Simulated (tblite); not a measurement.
Start geometry of `[C@H]12[C@H]([C@@H]2[C@@H]1OC(=O)C)[O]` [radical] from a force field or distance geometry (Å):
```
atom  x, y, z in Å
C1    -2.3876    0.3983   -1.4596
C2    -1.3802   -0.5647   -0.9576
O3    -1.5752   -1.7708   -0.7970
O4    -0.2075    0.0896   -0.7259
C5     0.8449   -0.6632   -0.0587
C6     2.0177    0.1191    0.4030
C7     1.3537    0.9889    1.4091
O8     2.1685    1.4194    2.4884
C9     1.0182   -0.4657    1.4012
H10   -2.0895    0.7866   -2.4280
H11   -2.5268    1.2157   -0.7448
H12   -3.3606   -0.1126   -1.5708
H13    1.0532   -1.6513   -0.4451
H14    3.0186   -0.2897    0.5164
H15    0.6046    1.7033    1.0709
H16    1.4405   -1.1940    2.0767
```

Question: What comes out of this run: tblite, GFN2-xTB geometry optimisation, gas phase?

Answer: 
```
atom  x, y, z in Å
C1    -2.3901    0.4027   -1.4811
C2    -1.3031   -0.5568   -1.0901
O3    -1.2015   -1.6926   -1.4624
O4    -0.4264    0.0406   -0.2573
C5     0.6766   -0.7176    0.1801
C6     1.9893   -0.0549    0.4309
C7     1.4698    1.0369    1.4704
O8     2.2858    1.5675    2.2582
C9     1.2142   -0.5328    1.5594
H10   -2.1142    0.8716   -2.4241
H11   -2.5060    1.1730   -0.7254
H12   -3.3190   -0.1406   -1.6282
H13    0.6682   -1.7170   -0.2471
H14    2.9864   -0.1351    0.0554
H15    0.6035    1.6038    1.1129
H16    1.3588   -1.1398    2.4266
```

The energy falls by 104.2 kJ/mol over 109 L-BFGS steps, the largest force on an atom goes from 5.00 to 0.007 eV/Å, and the atoms move by 0.332 Å rms after alignment. The bond that changes most is C7–O8 (ends: carbon bonded to 2 C, O and H; oxygen bonded to C), which shortens by 0.167 Å. Bonds longer at the end by more than 0.005 Å: 7 of 17; shorter: 9. Among the angles that change most is C9–C6–H14, from 113.0° to 138.4°. Among the dihedrals that turn most is C2–O4–C5–H13, from 48° to 1°. Rotational constants go from 4327, 874.1, 804.9 to 4568, 869.5, 772.6 MHz. The orientation of the end geometry is arbitrary; only internal coordinates are fixed.

Hardware: Arm Neoverse V2, one thread, no GPU (shared host). Cost: 0.59 s.

Its GFN2-xTB frequencies are all real (lowest 19 cm⁻¹).

One conformer stands for the species.

All values are computed, not measured.
